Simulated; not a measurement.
Reactions of CH5AlOS2, SMILES `C[O][Al]([SH])[SH]`.

Computed with an electronic-structure code on PBE0-D4/def2-TZVP structures; ΔE is electronic, products minus reactants. CBS: MP2 limit from def2 TZ/QZ plus the TZ coupled-cluster correction, frozen cores. This one scheme is used for every species. DFT in def2-TZVPP. Open shells (•) are unrestricted, without spin–orbit coupling. Elements past krypton have def2 core potentials. For Br, Cd, Ga, In outer-core shells are correlated without core-valence functions, which leaves a few kJ/mol of doubt a bond. Scalar relativity is left out up to krypton. Each species was taken in one conformer, which may not be the lowest.

```tsv
reaction	r2SCAN-D4 (eV)	PBE-D4 (eV)	PBE0-D4 (eV)	CCSD(T)/CBS(def2) (eV)
`C[O][Al]([SH])[SH]` + `[Cl][GaH][Cl]` → `C[O][AlH][SH]` + `[SH][Ga]([Cl])[Cl]`	0.28	0.25	0.26	0.26
`C[O][Al]([SH])[SH]` + `[NH2][InH][Cl]` → `[NH2][Al]([SH])[SH]` + `C[O][InH][Cl]`	0.28	0.26	0.30	0.29
`C[O][Al]([SH])[SH]` + HCl → `[SH][Al]([SH])[Cl]` + CH₃OH	-0.32	-0.34	-0.36	-0.31
`C[O][Al]([SH])[SH]` → `[SH][Al][SH]`• + `C[O]`•	4.73	4.69	4.74	5.17
`C[O][Al]([SH])[SH]` + ethane → `C[CH2][Al]([SH])[O]C` + H₂S	1.29	1.22	1.26	1.26
`C[O][Al]([SH])[SH]` + HBr → `C[O][Al]([SH])[Br]` + H₂S	-0.52	-0.48	-0.51	-0.55
`C[O][Al]([SH])[SH]` + silanol → `[SiH3][O][Al]([SH])[SH]` + CH₃OH	-0.25	-0.23	-0.26	-0.28
`C[O][Al]([SH])[SH]` + H–F → `C[O][Al]([F])[SH]` + H₂S	-0.73	-0.64	-0.63	-0.70
`C[O][Al]([SH])[SH]` → `C[O][Al][SH]`• + `[SH]`•	4.05	4.06	4.07	4.23
`C[O][Al]([SH])[SH]` + `[OH][Cd][O][SiH3]` → `[SiH3][O][Al]([SH])[SH]` + `C[O][Cd][OH]`	0.02	0.01	0.04	0.05
```

Largest T1 diagnostic: 0.019, for `C[O]`•.

Wall-clock times of runs on species here (2 to 15 atoms): PBE-D4/def2-TZVPP single point (25 runs), 0.2 to 4.2 s each on 2 to 4 threads, plus one NVIDIA H100 GPU for one of the runs; PBE0-D4/def2-TZVP vibrational analysis (22 runs), 1.2 s to 2.8 min each on 2 to 4 threads. They ran on various AMD EPYC and Arm Neoverse processors (where recorded). Some hosts and some GPUs were shared with other jobs. The program was a development build.
